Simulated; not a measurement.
The numbers below are computed, except where a source is named.
How relativity changes the ionisation of the berkelium ion Bk3+ ([Rn] 5f8) to Bk4+ ([Rn] 5f7). Spin-unpolarised spherical Kohn-Sham, BLYP, point nucleus unless stated (finite: rms radius 5.8153 fm), a radial shooting solver on a logarithmic mesh with Libxc functionals. A level marked "c x" has the speed of light scaled by that factor and shares open shells by 2j + 1; other Dirac levels either fill j = l - 1/2 first or share by 2j + 1.

level,E(Bk3+) (hartree),E(Bk4+) (hartree),IE (eV),HOMO,<r> HOMO (bohr)
non-rel.,-29103.8291,-29102.0927,47.250,5f,1.074
scalar-rel.,-32077.2161,-32075.7689,39.380,5f,1.162
"scalar-rel., finite nucleus",-32047.8624,-32046.4146,39.396,5f,1.162
"Dirac, 2j+1 shares",-32228.9520,-32227.5186,39.005,5f7/2,1.182
"Dirac, low j first",-32229.1004,-32227.7039,38.003,5f7/2,1.187
"Dirac, 2j+1 shares, finite nucleus",-32198.8897,-32197.4556,39.024,5f7/2,1.182
"Dirac, c x 5",-29198.0847,-29196.3604,46.921,5f7/2,1.078
"Dirac, c x 10",-29127.2305,-29125.4972,47.167,5f7/2,1.075
"Dirac, c x 100",-29104.0625,-29102.3262,47.249,5f7/2,1.074

NIST Atomic Spectra Database: 36.0 eV (semi-empirical). The relativistic part of the total energy of Bk3+ is -3095 hartree (Dirac, 2j+1 shares, finite nucleus), 11 % of the non-relativistic value. Spin polarisation and multiplet splitting of open shells are left out at every level.

Beside tabulated values, note that relativity, absent from the non-relativistic runs, is large for the heavy elements, and spin-unpolarised runs miss the spin-polarisation part of the exchange energy of open shells, and scalar-relativistic runs lack spin-orbit coupling.

Time and hardware: 18 timed runs behind this took 0.15 to 0.26 s of wall time each (median 0.23 s), on one thread (processor not recorded).
